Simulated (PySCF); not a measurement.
Al2(mu-Cl)2(F)4 (Al2Cl2F4), SMILES [F][Al]([F])[Cl].[F][Al]([F])[Cl] (of the two monomers; the molecule is their bridged dimer), neutral, multiplicity 1.

Geometry: B3LYP-D3(BJ)/def2-SVP. The isomer is the one that the SMILES or the coordinates give; other isomers of the formula were not compared.

Calculation: HF/def2-TZVP (PySCF).

Symmetry labels are those of the subgroup D2h that the program uses (full group D2h).

Computed valence orbital energies around the gap with their symmetry:
```json
[
 {"orbital": "HOMO−7", "symmetry": "B3u", "energy (eV)": "-17.46"},
 {"orbital": "HOMO−6", "symmetry": "B2g", "energy (eV)": "-17.36"},
 {"orbital": "HOMO−5", "symmetry": "Ag", "energy (eV)": "-17.10"},
 {"orbital": "HOMO−4", "symmetry": "B1u", "energy (eV)": "-16.25"},
 {"orbital": "HOMO−3", "symmetry": "B3g", "energy (eV)": "-15.77"},
 {"orbital": "HOMO−2", "symmetry": "B3u", "energy (eV)": "-15.04"},
 {"orbital": "HOMO−1", "symmetry": "B2u", "energy (eV)": "-14.90"},
 {"orbital": "HOMO", "symmetry": "B1g", "energy (eV)": "-14.63"},
 {"orbital": "LUMO", "symmetry": "Ag", "energy (eV)": "2.00"},
 {"orbital": "LUMO+1", "symmetry": "B1u", "energy (eV)": "3.05"},
 {"orbital": "LUMO+2", "symmetry": "B2u", "energy (eV)": "3.14"},
 {"orbital": "LUMO+3", "symmetry": "B3u", "energy (eV)": "3.84"}
]
```
